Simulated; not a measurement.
Values are calculated unless marked as measured or tabulated.
Pd, configuration [Ar] 3d10 4s2 4p5 4d10 5p1 (not the ground configuration). Level of theory: non-relativistic Kohn-Sham, PBE, spin-polarised, spherical densities, point nucleus; open shells are filled with parallel spins first (spin-orbit coupling, left out, can overturn this in heavy ions); relativity is left out, which matters for an element this heavy (a radial shooting solver on a logarithmic mesh with Libxc functionals).

Normalised radial functions P(r) = r R(r), r in bohr:

```
   r/bohr * 5s down (the largest magnitude, 0.583, reaches the edge; | marks zero)
 0.002013                             |*
 0.003176                             |*
 0.005011                             | *
 0.007969                             | *
  0.01257                             |  *
  0.01984                             |  *
  0.03155                             | *
  0.04978                            *|
  0.07917                        *    |
   0.1249                         *   |
   0.1971                             |  *
   0.3134                             |       *
   0.4945                          *  |
   0.7802                *            |
    1.241                             |  *
    1.958                             |                       *
    3.114                             |                          *
    4.912                             |             *
    7.751                             |  *
    12.33                             *
```

5s down (empty): eigenvalue -4.800 eV, 4 radial nodes at r = 0.0426, 0.167, 0.453, 1.18 bohr, <r> = 3.20 bohr, 90 % of the charge inside 4.84 bohr.

Timing: the run behind this took 0.19 s on one thread (processor not recorded).
